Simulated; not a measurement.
Minus the highest occupied eigenvalue as an estimate of the ionisation energy, Lr60+ to Lr79+. The LB94 potential has the -1/r tail that LDA and GGA lack but no energy functional. All-electron calculation, Dirac Kohn-Sham, LB94 model potential, spin-unpolarised, spherical densities, finite nucleus; open shells fill j = l - 1/2 first; Fermi nuclear charge, rms radius 5.95 fm (estimated from 0.836 A^(1/3) + 0.57 fm). Program: a radial shooting solver on a logarithmic mesh with Libxc functionals.

species      configuration   HOMO  -e(HOMO) (eV)  <r> (bohr)  IE, NIST (eV)    kind
Lr60+             [Kr] 4d7  4d5/2         3992.0       0.270           3996  theory
Lr61+             [Kr] 4d6  4d5/2         4078.6       0.269           4082  theory
Lr62+             [Kr] 4d5  4d5/2         4165.8       0.267           4165  theory
Lr63+             [Kr] 4d4  4d3/2         4361.2       0.258           4360  theory
Lr64+             [Kr] 4d3  4d3/2         4452.1       0.257           4448  theory
Lr65+             [Kr] 4d2  4d3/2         4543.7       0.255           4540  theory
Lr66+             [Kr] 4d1  4d3/2         4635.9       0.254           4630  theory
Lr67+                 [Kr]  4p3/2         4997.0       0.267           4990  theory
Lr68+    [Ar] 3d10 4s2 4p5  4p3/2         5085.8       0.266           5070  theory
Lr69+    [Ar] 3d10 4s2 4p4  4p3/2         5175.1       0.265           5160  theory
Lr70+    [Ar] 3d10 4s2 4p3  4p3/2         5265.1       0.264           5250  theory
Lr71+    [Ar] 3d10 4s2 4p2  4p1/2         5959.6       0.235           5920  theory
Lr72+    [Ar] 3d10 4s2 4p1  4p1/2         6061.0       0.234           6030  theory
Lr73+        [Ar] 3d10 4s2  4s1/2         6335.1       0.239           6290  theory
Lr74+        [Ar] 3d10 4s1  4s1/2         6435.9       0.238           6390  theory
Lr75+            [Ar] 3d10  3d5/2         9894.5       0.118           9920  theory
Lr76+             [Ar] 3d9  3d5/2        10091.9       0.118          10110  theory
Lr77+             [Ar] 3d8  3d5/2        10290.8       0.117          10310  theory
Lr78+             [Ar] 3d7  3d5/2        10491.1       0.116          10520  theory
Lr79+             [Ar] 3d6  3d5/2        10692.9       0.116          10720  theory

Reference values: NIST Atomic Spectra Database (exp. = measured, semi-emp. = semi-empirical, theory = theoretical value adopted there). Spin polarisation and multiplet splitting are left out.

Beside tabulated values, note that spin-unpolarised runs miss the spin-polarisation part of the exchange energy of open shells.

Cost: 20 timed runs behind this took 0.09 to 0.13 s of wall time each (median 0.11 s), on one thread (processor not recorded).
